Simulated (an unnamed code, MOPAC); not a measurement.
System: C$_{2}$H$_{7}$GeO, net charge -1, singlet state. SMILES: CC[O][GeH2-]

Atoms: C1, C2, O3, Ge4, H5, H6, H7, H8, H9, H10, H11. Bonds: C1-C2, C1-H5, C1-H6, C1-H7, C2-O3, C2-H8, C2-H9, O3-Ge4, Ge4-H10, Ge4-H11.

Bond lengths (Å) and angles (degrees) optimised at PM3 with MOPAC; MNDO with MOPAC; HF/STO-3G with the unnamed code; B3LYP/LANL2DZ with the unnamed code; B3LYP/6-31G* with LANL2DZ past Ar with the unnamed code; MP2/6-31G* with LANL2DZ past Ar with the unnamed code, each started from the B3LYP-D3(BJ)/def2-TZVP structure (unnamed code) of the last column. A row stands for all coordinates that are equal there; 10 of 18 kinds are shown. 6-31G* holds six Cartesian d functions. No wavenumbers were computed at MNDO, HF/STO-3G, B3LYP/LANL2DZ, MP2/6-31G* with LANL2DZ past Ar, so these may be saddle points.

```csv
coordinate,PM3,MNDO,HF/STO-3G,B3LYP/LANL2DZ,B3LYP/6-31G* with LANL2DZ past Ar,MP2/6-31G* with LANL2DZ past Ar,B3LYP-D3(BJ)/def2-TZVP
C1-C2,1.528,1.551,1.559,1.543,1.535,1.526,1.529
C1-H5,1.098,1.109,1.086,1.098,1.097,1.094,1.093
C1-H7,1.098,1.112,1.088,1.104,1.101,1.098,1.096
C2-O3,1.389,1.351,1.412,1.430,1.385,1.395,1.385
C2-H8,1.109,1.133,1.103,1.111,1.112,1.107,1.106
O3-Ge4,1.814,1.882,1.838,1.925,1.916,1.905,1.915
Ge4-H10,1.489,1.532,1.471,1.651,1.657,1.653,1.642
C1-C2-O3,109.7,112.1,110.5,109.3,109.8,109.0,110.2
C2-O3-Ge4,107.1,126.6,115.8,121.2,119.0,117.2,119.1
C2-C1-H5,111.9,112.2,110.6,109.6,110.1,109.6,110.1
```

Mean signed difference of all 10 bond lengths from B3LYP-D3(BJ)/def2-TZVP: PM3 -0.039 Å, MNDO -0.016 Å, HF/STO-3G -0.039 Å, B3LYP/LANL2DZ 0.011 Å, B3LYP/6-31G* with LANL2DZ past Ar 0.006 Å, MP2/6-31G* with LANL2DZ past Ar 0.002 Å.
